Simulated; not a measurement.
Po4+, 80 electrons, occupied as [Xe] 4f14 5d10 6s1 6p1 (not the ground configuration). Method: scalar-relativistic Kohn-Sham, Wu-Cohen GGA, spin-polarised, spherical densities, point nucleus; open shells are filled with parallel spins first (spin-orbit coupling, left out, can overturn this in heavy ions); computed with a radial shooting solver on a logarithmic mesh with Libxc functionals.

Unscreened Slater integrals over Kohn-Sham orbitals (cm^-1). They are taken over the spin-up orbitals.

F0(6p,6p): 88359
F2(6p,6p): 48960
F0(6p,6s): 95332
G1(6p,6s): 60859
F0(6p,5d): 106480
F2(6p,5d): 37085
G1(6p,5d): 13761
G3(6p,5d): 12334
F0(6p,5p): 109770
F2(6p,5p): 29905
G0(6p,5p): 5425.9
G2(6p,5p): 7445.8
F0(6s,6s): 105360
F0(6s,5d): 123030
G2(6s,5d): 25527
F0(6s,5p): 127980
G1(6s,5p): 10965
F0(5d,5d): 170800
F2(5d,5d): 90083
F4(5d,5d): 60574
F0(5d,5p): 188490
F2(5d,5p): 96517
G1(5d,5p): 118500
G3(5d,5p): 74078
F0(5p,5p): 214470
F2(5p,5p): 115800

Derived for the open shells (J is the average intra-shell exchange parameter used in DFT+U). 6p: J = F2/5 = 9792 cm^-1.

The run behind this took 0.44 s of wall time on one thread (processor not recorded).
